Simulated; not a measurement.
Input (PBE0/6-31G*):

Input:
```yaml
crystal:
  periodic: [false, false, false]
  atoms:
    - {symbol: Si, position_ang: [-0.78938602, -0.50066100, -0.22796937]}
    - {symbol: F, position_ang: [-1.35647211, 1.07059577, -0.03395861]}
    - {symbol: Cl, position_ang: [1.42786254, -0.09936464, 0.13243349]}
    - {symbol: H, position_ang: [-1.01400973, -0.93690902, 1.24582922]}
basis:
  gaussian:
    orbitals: 6-31G*
hamiltonian:
  xc: {name: PBE0}
total_charge: -1
```

End of the output:

```
integrals: 0.01 GiB planned
488 factors; integrals over basis functions are off by at most 8.6e-4 eV
mean field: 0.14 GiB planned
mean field evaluation 1: about -23124.6529 eV, gradient 1.8e1 eV
mean field evaluation 2: about -23124.4906 eV, gradient 2.4e1 eV
mean field evaluation 4: about -23125.3936 eV, gradient 6.9e-1 eV
mean field evaluation 8: about -23125.4621 eV, gradient 7.1e-2 eV
mean field evaluation 16: about -23125.4621 eV, gradient 1.0e-5 eV
mean field -23125.46209992 eV, -849.8450571709 hartree, gradient 1.0e-5 eV, S^2 0.000000; 0 other end points of the search recorded, 0 dependent functions left out
reference -23125.46212134 eV, -849.8450579580 hartree; 21, 21 occupied and 34, 34 virtual orbitals, 488 factors
Total energy: -23125.46212134 eV, -849.8450579580 hartree
```
